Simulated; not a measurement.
Removal energies from the livermorium ion Lv6+, [Rn] 5f14 6d10, by Delta-SCF beside the eigenvalue of the level emptied. Method: non-relativistic Kohn-Sham, PBE, spin-polarised, spherical densities, point nucleus; computed with a radial shooting solver on a logarithmic mesh with Libxc functionals. Open shells are filled with parallel spins first.

| removed from | final configuration | Delta-SCF (eV) | -eigenvalue (eV) |
|---|---|---|---|
| 6d | [Rn] 5f14 6d9 | 100.25 | 92.407 |
| 6p | [Hg] 5f14 6p5 6d10 | 151.78 | 143.00 |
| 6s | [Xe] 4f14 5d10 5f14 6s1 6p6 6d10 | 182.73 | 173.58 |
| 5f | [Rn] 5f13 6d10 | 231.54 | 218.35 |

Cost: 5 timed runs behind this took 0.27 to 0.28 s of wall time each (median 0.28 s), on one thread (processor not recorded).
